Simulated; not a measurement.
Zn XI, 20 electrons, occupied as [Ar] 3d2. Calculated with a radial shooting solver on a logarithmic mesh with Libxc functionals: scalar-relativistic Kohn-Sham, PBE, spin-unpolarised, spherical densities, finite nucleus; Fermi nuclear charge, rms radius 3.9283 fm.

Normalised radial functions P(r) = r R(r), r in bohr:

| r | 1s | 2s | 2p |
|---|---|---|---|
| 0.001875 | 0.6176 | 0.1930 | 0.0033 |
| 0.002097 | 0.6843 | 0.2138 | 0.0041 |
| 0.002346 | 0.7576 | 0.2367 | 0.0050 |
| 0.002645 | 0.8441 | 0.2637 | 0.0063 |
| 0.002958 | 0.9328 | 0.2913 | 0.0077 |
| 0.003309 | 1.0296 | 0.3214 | 0.0095 |
| 0.003701 | 1.1351 | 0.3541 | 0.0117 |
| 0.00414 | 1.2496 | 0.3896 | 0.0144 |
| 0.00463 | 1.3736 | 0.4280 | 0.0177 |
| 0.005221 | 1.5171 | 0.4723 | 0.0221 |
| 0.005839 | 1.6612 | 0.5166 | 0.0272 |
| 0.006531 | 1.8150 | 0.5637 | 0.0334 |
| 0.007306 | 1.9781 | 0.6134 | 0.0410 |
| 0.008171 | 2.1501 | 0.6654 | 0.0503 |
| 0.00914 | 2.3298 | 0.7192 | 0.0617 |
| 0.01031 | 2.5295 | 0.7783 | 0.0766 |
| 0.01153 | 2.7203 | 0.8337 | 0.0936 |
| 0.01289 | 2.9131 | 0.8884 | 0.1142 |
| 0.01442 | 3.1044 | 0.9409 | 0.1390 |
| 0.01613 | 3.2907 | 0.9895 | 0.1689 |
| 0.01804 | 3.4672 | 1.0320 | 0.2046 |
| 0.02018 | 3.6288 | 1.0660 | 0.2471 |
| 0.02275 | 3.7786 | 1.0897 | 0.3013 |
| 0.02545 | 3.8901 | 1.0965 | 0.3612 |
| 0.02846 | 3.9674 | 1.0847 | 0.4310 |
| 0.03184 | 4.0039 | 1.0506 | 0.5120 |
| 0.03561 | 3.9938 | 0.9903 | 0.6048 |
| 0.03983 | 3.9319 | 0.9000 | 0.7101 |
| 0.04491 | 3.8045 | 0.7661 | 0.8372 |
| 0.05023 | 3.6274 | 0.6041 | 0.9686 |
| 0.05618 | 3.3960 | 0.4050 | 1.1114 |
| 0.06284 | 3.1152 | 0.1695 | 1.2635 |
| 0.07029 | 2.7935 | -0.0993 | 1.4217 |
| 0.07862 | 2.4425 | -0.3958 | 1.5817 |
| 0.08864 | 2.0499 | -0.7342 | 1.7487 |
| 0.09915 | 1.6848 | -1.0567 | 1.8930 |
| 0.1109 | 1.3368 | -1.3703 | 2.0178 |
| 0.124 | 1.0198 | -1.6582 | 2.1145 |
| 0.1387 | 0.7447 | -1.9022 | 2.1745 |
| 0.1552 | 0.5179 | -2.0854 | 2.1900 |
| 0.175 | 0.3304 | -2.1980 | 2.1512 |
| 0.1957 | 0.2039 | -2.2154 | 2.0606 |
| 0.2189 | 0.1175 | -2.1458 | 1.9190 |
| 0.2448 | 0.0628 | -1.9954 | 1.7327 |
| 0.2739 | 0.0308 | -1.7780 | 1.5117 |
| 0.3063 | 0.0138 | -1.5143 | 1.2702 |
| 0.3426 | 0.0055 | -1.2289 | 1.0239 |
| 0.3863 | 0.0018 | -0.9276 | 0.7728 |
| 0.4321 | 0.0006 | -0.6730 | 0.5641 |
| 0.4833 | 0.0002 | -0.4589 | 0.3894 |
| 0.5406 | 0.0000 | -0.2923 | 0.2525 |
| 0.6046 | 0.0000 | -0.1727 | 0.1529 |
| 0.6763 | 0.0000 | -0.0940 | 0.0857 |
| 0.7625 | 0.0000 | -0.0442 | 0.0420 |
| 0.8529 | 0.0000 | -0.0197 | 0.0195 |
| 0.954 | 0.0000 | -0.0078 | 0.0082 |
| 1.067 | 0.0000 | -0.0028 | 0.0031 |
| 1.193 | 0.0000 | -0.0008 | 0.0010 |
| 1.335 | 0.0000 | -0.0002 | 0.0003 |
| 1.505 | 0.0000 | 0.0000 | 0.0001 |
| 1.684 | 0.0000 | 0.0000 | 0.0000 |
| 1.883 | 0.0000 | 0.0000 | 0.0000 |
| 2.106 | 0.0000 | 0.0000 | 0.0000 |

1s: eigenvalue -9803.1 eV, 0 radial nodes, <r> = 0.0503 bohr, 90 % of the charge inside 0.0899 bohr. 2s: eigenvalue -1441.8 eV, 1 radial node at r = 0.0675 bohr, <r> = 0.226 bohr, 90 % of the charge inside 0.349 bohr. 2p: eigenvalue -1287.5 eV, 0 radial nodes, <r> = 0.198 bohr, 90 % of the charge inside 0.323 bohr.

Timing: the run behind this took 0.09 s of wall time on one thread (processor not recorded).
